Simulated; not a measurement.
The cluster Si₃O₁₀H₈. Charge 0, multiplicity 1. Geometry PBE-D4/def2-SVP.

```xyz
21

Si   -1.1586   -0.1892    1.0975
Si   -1.8904   -0.9671   -1.8069
Si    2.5856    0.2919   -0.6857
O    -2.8133   -0.1519    1.2134
O     1.8593   -1.1924   -0.4122
O     1.6955   -0.1427    2.6136
O    -0.8720   -0.7420   -0.4591
O     1.1931   -1.1801    2.2585
O    -0.5600   -1.1913    2.2933
O    -0.7220    2.3636   -0.1050
O     2.1761    1.4224    0.5023
O    -0.3703    1.2696    1.3124
O     0.0749    2.2083   -1.0064
H    -2.6238    0.3084   -2.1021
H    -2.8589   -2.0826   -1.5514
H     4.0596    0.0771   -0.5635
H    -0.9783   -1.3148   -2.9441
H     2.2298    0.8440   -2.0401
H     1.2646    1.3862    0.9090
H     0.8852   -1.2104   -0.5718
H    -3.1761    0.1932    2.0483
```

The structure holds 2 bonds between oxygen atoms, so isomers without such links may lie far lower. The restricted singlet is unstable towards broken spin symmetry in Hartree–Fock (as tested in another run); at HF/STO-3G this wasn't settled. At PBE-D4/def2-SVP the restricted singlet is unstable: a solution with broken spin symmetry lies lower. The restricted singlet is unstable towards broken spin symmetry at other levels; at r2SCAN-D4/def2-TZVP, B97M-V/def2-TZVP, PBE0-D4/def2-SVP this wasn't settled. In the singlet geometry the species has come apart into loosely held pieces. The geometry of the singlet was relaxed on an unsound state (restricted singlet, unstable towards broken spin symmetry). At PBE-D4/def2-SVP a triplet of charge 0 lies 0.66 eV below the restricted singlet at the same geometry. The structure comes from a short search, and lower isomers may exist.

(1) Estimate the orbital energies around the gap (eV) with HF/STO-3G, PBE-D4/def2-SVP, r2SCAN-D4/def2-TZVP, B97M-V/def2-TZVP, PBE0-D4/def2-SVP.

Results:

(1) 
```tsv
orbital	HF/STO-3G	PBE-D4/def2-SVP	r2SCAN-D4/def2-TZVP	B97M-V/def2-TZVP	PBE0-D4/def2-SVP
HOMO−5	-8.27	-7.94	-8.51	-8.57	-9.55
HOMO−4	-8.07	-7.57	-8.21	-8.31	-9.29
HOMO−3	-7.83	-7.46	-8.08	-8.18	-9.11
HOMO−2	-6.88	-7.28	-7.95	-8.07	-9.01
HOMO−1	-5.63	-6.97	-7.55	-7.64	-8.48
HOMO	-5.21	-6.15	-6.62	-6.70	-7.28
LUMO	-0.04	-6.04	-6.51	-6.58	-6.29
LUMO+1	1.41	-5.13	-5.37	-5.31	-4.38
LUMO+2	8.57	-4.71	-4.95	-4.90	-4.04
LUMO+3	9.92	-0.91	-0.93	-1.19	-0.01
LUMO+4	12.74	0.33	0.43	0.01	1.30
LUMO+5	13.33	0.73	0.60	0.25	1.66
```

Time and hardware: 5 timed runs behind this (inputs of 21 atoms) took 1.7 to 48 s of wall time each (median 9.5 s), on 4 threads of Arm Neoverse V1. Among them: PBE-D4/def2-SVP single point, 6 s; PBE0-D4/def2-SVP single point, 9.5 s; r2SCAN-D4/def2-TZVP single point, 25 s; B97M-V/def2-TZVP single point, 48 s. Launch command: `dft run in.yaml --threads 4 --pin off --events-out ev --progress --plain --max-ram 6963MiB`. Each time covers all that its run computed. The hosts were shared, so the times are rough. The program was a development build.
